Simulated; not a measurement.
Reactions of GeH$_{6}$OSSi, SMILES `[OH][GeH2][SiH2]S`.

Program: an electronic-structure code. Geometries: PBE0-D4/def2-TZVP. ΔE: electronic, gas phase. CBS: MP2 limit from def2 TZ/QZ plus the TZ coupled-cluster correction, frozen cores. This one scheme is used for every species, atoms too. Functionals use def2-TZVPP. Open shells (•) are unrestricted, without spin–orbit coupling. Spin–orbit coupling would lower the free atoms: a little for O, S, Si; clearly for Ge. For Ge outer-core shells are correlated without core-valence functions, so the limit isn't a true one: a few kJ/mol of doubt a bond, and 10 to 20 or more in all where bonds break to atoms. Scalar relativity is left out up to krypton. Each species was taken in one conformer, which may not be the lowest.

| reaction | CCSD(T)/CBS(def2) (kJ/mol) |
| --- | --- |
| `[OH][GeH2][SiH2]S` + NH₃ → `[NH2][GeH2][OH]` + `[SiH3]S` | 7 |
| `[OH][GeH2][SiH2]S` → `[GeH2]` + `O[SiH2]S` | ? |
| `[OH][GeH2][SiH2]S` + CH₃NH₂ → `C[NH][GeH2][OH]` + `[SiH3]S` | -4 |
| `[OH][GeH2][SiH2]S` → `[SiH3][O][GeH2][SH]` | -86 |
| `[OH][GeH2][SiH2]S` + H₂ → `S[SiH2][GeH3]` + H₂O | ? |
| `[OH][GeH2][SiH2]S` + H₂O → `[OH][GeH2][OH]` + `[SiH3]S` | -20 |
| `[OH][GeH2][SiH2]S` + `OCO` → `OCO[SiH2]S` + `[OH][GeH3]` | -80 |
| `[OH][GeH2][SiH2]S` → `O[SiH](S)[GeH3]` | ? |
| `[OH][GeH2][SiH2]S` + `C[SiH](O)F` → `[OH][GeH2][CH2][SiH](O)F` + `[SiH3]S` | -6 |
| `[OH][GeH2][SiH2]S` → Ge• + 6 H• + O• + S• + Si• | 3012 |

(1) Fill in the missing values. (Best estimate.)

Largest T1 diagnostic: 0.012, for `O[SiH](S)[GeH3]`.

## Answers

(1) The program gave: `[OH][GeH2][SiH2]S` → `[GeH2]` + `O[SiH2]S`: +105.3 kJ/mol; `[OH][GeH2][SiH2]S` + H₂ → `S[SiH2][GeH3]` + H₂O: -3.5 kJ/mol; `[OH][GeH2][SiH2]S` → `O[SiH](S)[GeH3]`: -71.2 kJ/mol.

Wall-clock times of runs on species here (2 to 13 atoms): PBE0-D4/def2-TZVPP single point (19 runs), 0.05 to 8.5 s each on 2 to 4 threads, plus one NVIDIA H100 GPU for one of the runs; PBE0-D4/def2-TZVP vibrational analysis (12 runs), 0.15 s to 4.4 min each on 2 to 4 threads. They ran on various AMD EPYC, Arm Neoverse and Intel Xeon processors (where recorded). Some hosts and some GPUs were shared with other jobs. The program was a development build.
